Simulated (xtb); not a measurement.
xtb input (GFN2-xTB):

```bash
xtb mol.xyz --gfn 2 --sp --chrg 1 --uhf 0
```
mol.xyz:
```
5

S     -0.81280242    -0.12519103     0.56065771
S      0.89726807     0.12289137    -0.59284163
H     -1.70325745    -0.52859580    -0.37989177
H      1.63475489    -0.58119172     0.29133482
H     -1.28294775     1.14658208     0.60349966
```

Output:

```
-----------------------------------------------------------
     |                   =====================                   |
     |                           x T B                           |
     |                   =====================                   |
     |                         S. Grimme                         |
     |          Mulliken Center for Theoretical Chemistry        |
     |                    University of Bonn                     |
      -----------------------------------------------------------

   xtb is free software: you can redistribute it and/or modify it under
   the terms of the GNU Lesser General Public License as published by
   the Free Software Foundation, either version 3 of the License, or
   (at your option) any later version.

   xtb is distributed in the hope that it will be useful,
   but WITHOUT ANY WARRANTY; without even the implied warranty of
   MERCHANTABILITY or FITNESS FOR A PARTICULAR PURPOSE.  See the
   GNU Lesser General Public License for more details.

   Cite this work as:
   * C. Bannwarth, E. Caldeweyher, S. Ehlert, A. Hansen, P. Pracht,
     J. Seibert, S. Spicher, S. Grimme, WIREs Comput. Mol. Sci., 2020, 11,
     e01493. DOI: 10.1002/wcms.1493

   for GFN2-xTB:
   * C. Bannwarth, S. Ehlert and S. Grimme., J. Chem. Theory Comput., 2019,
     15, 1652-1671. DOI: 10.1021/acs.jctc.8b01176
   for GFN1-xTB:
   * S. Grimme, C. Bannwarth, P. Shushkov, J. Chem. Theory Comput., 2017,
     13, 1989-2009. DOI: 10.1021/acs.jctc.7b00118
   for GFN0-xTB:
   * P. Pracht, E. Caldeweyher, S. Ehlert, S. Grimme, ChemRxiv, 2019, preprint.
     DOI: 10.26434/chemrxiv.8326202.v1
   for GFN-FF:
   * S. Spicher and S. Grimme, Angew. Chem. Int. Ed., 2020, 59, 15665-15673.
     DOI: 10.1002/anie.202004239

   for ALPB and GBSA implicit solvation:
   * S. Ehlert, M. Stahn, S. Spicher, S. Grimme, J. Chem. Theory Comput.,
     2021, 17, 4250-4261. DOI: 10.1021/acs.jctc.1c00471

   for ddCOSMO and CPCM-X implicit solvation:
   * M. Stahn, S. Ehlert, S. Grimme, J. Phys. Chem. A,
     2023, XX, XXXX-XXXX. DOI: 10.1021/acs.jpca.3c04382

   for DFT-D4:
   * E. Caldeweyher, C. Bannwarth and S. Grimme, J. Chem. Phys., 2017,
     147, 034112. DOI: 10.1063/1.4993215
   * E. Caldeweyher, S. Ehlert, A. Hansen, H. Neugebauer, S. Spicher,
     C. Bannwarth and S. Grimme, J. Chem. Phys., 2019, 150, 154122.
     DOI: 10.1063/1.5090222
   * E. Caldeweyher, J.-M. Mewes, S. Ehlert and S. Grimme, Phys. Chem. Chem. Phys.
     2020, 22, 8499-8512. DOI: 10.1039/D0CP00502A

   for sTDA-xTB:
   * S. Grimme and C. Bannwarth, J. Chem. Phys., 2016, 145, 054103.
     DOI: 10.1063/1.4959605

   in the mass-spec context:
   * V. Asgeirsson, C. Bauer and S. Grimme, Chem. Sci., 2017, 8, 4879.
[...]
       ...                                ...                  ...
        21                          0.3081366               8.3848
      -------------------------------------------------------------
                  HL-Gap            0.1042966 Eh            2.8381 eV
             Fermi-level           -0.5575205 Eh          -15.1709 eV

 SCC (total)                   0 d,  0 h,  0 min,  0.005 sec
 SCC setup                      ...        0 min,  0.000 sec (  2.671%)
 Dispersion                     ...        0 min,  0.000 sec (  0.953%)
 classical contributions        ...        0 min,  0.000 sec (  0.495%)
 integral evaluation            ...        0 min,  0.001 sec ( 16.024%)
 iterations                     ...        0 min,  0.003 sec ( 53.998%)
 molecular gradient             ...        0 min,  0.001 sec ( 21.626%)
 printout                       ...        0 min,  0.000 sec (  3.912%)

         :::::::::::::::::::::::::::::::::::::::::::::::::::::
         ::                     SUMMARY                     ::
         :::::::::::::::::::::::::::::::::::::::::::::::::::::
         :: total energy              -7.531945800292 Eh    ::
         :: gradient norm              0.008937757377 Eh/a0 ::
         :: HOMO-LUMO gap              2.838054568707 eV    ::
         ::.................................................::
         :: SCC energy                -7.560158383605 Eh    ::
         :: -> isotropic ES            0.125936086538 Eh    ::
         :: -> anisotropic ES          0.001621796331 Eh    ::
         :: -> anisotropic XC          0.006323379129 Eh    ::
         :: -> dispersion             -0.001696328294 Eh    ::
         :: repulsion energy           0.028212583313 Eh    ::
         :: add. restraining           0.000000000000 Eh    ::
         :: total charge               1.000000000000 e     ::
         :::::::::::::::::::::::::::::::::::::::::::::::::::::

           -------------------------------------------------
          |                Property Printout                |
           -------------------------------------------------

    * Orbital Energies and Occupations

         #    Occupation            Energy/Eh            Energy/eV
      -------------------------------------------------------------
         1        2.0000           -1.0078436             -27.4248
         2        2.0000           -0.9467634             -25.7627
         3        2.0000           -0.7650900             -20.8192
         4        2.0000           -0.7585778             -20.6420
         5        2.0000           -0.7315373             -19.9061
         6        2.0000           -0.6896986             -18.7677
         7        2.0000           -0.6096688             -16.5899 (HOMO)
         8                         -0.5053722             -13.7519 (LUMO)
         9                         -0.4517474             -12.2927
        10                         -0.3798078             -10.3351
        11                         -0.3570834              -9.7167
        12                         -0.2845986              -7.7443
        13                         -0.2748006              -7.4777
        14                         -0.2509709              -6.8293
        15                         -0.2127797              -5.7900
        16                         -0.1829516              -4.9784
Note: The following floating-point exceptions are signalling: IEEE_DENORMAL
normal termination of xtb
        17                         -0.1720292              -4.6812
        18                         -0.0813170              -2.2127
       ...                                ...                  ...
        21                          0.3081366               8.3848
      -------------------------------------------------------------
                  HL-Gap            0.1042966 Eh            2.8381 eV
             Fermi-level           -0.5575205 Eh          -15.1709 eV

     #   Z          covCN         q      C6AA      α(0)
     1  16 S        2.817     0.288   129.869    19.180
     2  16 S        1.896     0.036   139.605    19.887
     3   1 H        0.921     0.232     0.952     1.526
     4   1 H        0.922     0.213     1.033     1.590
     5   1 H        0.921     0.232     0.952     1.526

 Mol. C6AA /au·bohr⁶  :        685.119986
 Mol. C8AA /au·bohr⁸  :      29848.681082
 Mol. α(0) /au        :         43.708026

Wiberg/Mayer (AO) data.
largest (>0.10) Wiberg bond orders for each atom

 ---------------------------------------------------------------------------
     #   Z sym  total        # sym  WBO       # sym  WBO       # sym  WBO
 ---------------------------------------------------------------------------
     1  16 S    3.042 --     2 S    1.202     3 H    0.911     5 H    0.911
     2  16 S    2.187 --     1 S    1.202     4 H    0.930
     3   1 H    0.946 --     1 S    0.911
     4   1 H    0.954 --     2 S    0.930
     5   1 H    0.946 --     1 S    0.911
 ---------------------------------------------------------------------------

Topologies differ in total number of bonds
Writing topology from bond orders to xtbtopo.mol

molecular dipole:
                 x           y           z       tot (Debye)
 q only:       -1.030      -0.024       0.480
   full:       -0.931       0.002       0.394       2.569
molecular quadrupole (traceless):
                xx          xy          yy          xz          yz          zz
 q only:        5.356      -1.617      -2.122      -0.417       0.792      -3.234
  q+dip:        5.660      -2.378      -1.631       0.989       1.235      -4.029
   full:        6.346      -2.462      -2.216       0.513       0.966      -4.131

           -------------------------------------------------
          | TOTAL ENERGY               -7.531945800292 Eh   |
          | GRADIENT NORM               0.008937757377 Eh/α |
          | HOMO-LUMO GAP               2.838054568707 eV   |
           -------------------------------------------------

------------------------------------------------------------------------
------------------------------------------------------------------------
 total:
 SCF:
```
